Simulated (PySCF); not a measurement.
## What went wrong, or what changed?

The sound run of [Ra(NH3)2]2+ (singlet) uses PySCF 2.14.0, RKS PBE0, Ra CRENBL with ECP78, N def2-SVP, H def2-SVP; non-relativistic Hamiltonian with scalar-relativistic core potentials where named; density fitting; no spin-orbit coupling, grid (50, 194), threshold 1e-8 and 55 cycles at the relaxed geometry. This run, with dm0 from free metal ions and neutral atoms, differs:

```python
mol = gto.M(atom='''
Ra     0.00000    -1.49505    -0.00018
N     -0.00258     0.22263     2.29654
H      0.80200     0.85554     2.37842
H     -0.80734     0.85554     2.37661
H     -0.00359    -0.27109     3.19793
N      0.00258     0.22214    -2.29627
H      0.80761     0.10444    -2.92372
H     -0.80105     0.10444    -2.92552
H      0.00236     1.23107    -2.10378''',
    basis={'Ra': 'CRENBL', 'N': 'def2-SVP', 'H': 'def2-SVP'},
    ecp={'Ra': 'CRENBL'},
    charge=7, spin=0)
mf = dft.RKS(mol, xc='PBE0')
mf.grids.atom_grid = (50, 194)
mf = mf.density_fit()  # fitting sets: Ra AutoAux, N def2-universal-JKFIT, H def2-universal-JKFIT
mf.conv_tol = 1e-08; mf.max_cycle = 81
mf.kernel(dm0)
```

What was changed, and how did it end?

The charge was changed. The program refused it. The cycle limit differs too. These settings are unsound on purpose: the numbers aren't the compound's.
```
RuntimeError: Electron number 23 and spin 0 are not consistent
Note mol.spin = 2S = Nalpha - Nbeta, not 2S+1
```

Run from Python with OMP_NUM_THREADS=2; the lines above give its settings.

No frequency check is given that shows the relaxed geometry to be a minimum, and it was reached by following one of several unstable modes of a saddle point.

Time and hardware: of two of the runs behind this (PySCF; inputs of 9 atoms), the shorter took 97 s of wall time and the longer 2 min, on 2 threads of Arm Neoverse V1. The hosts were shared, so the times are rough.
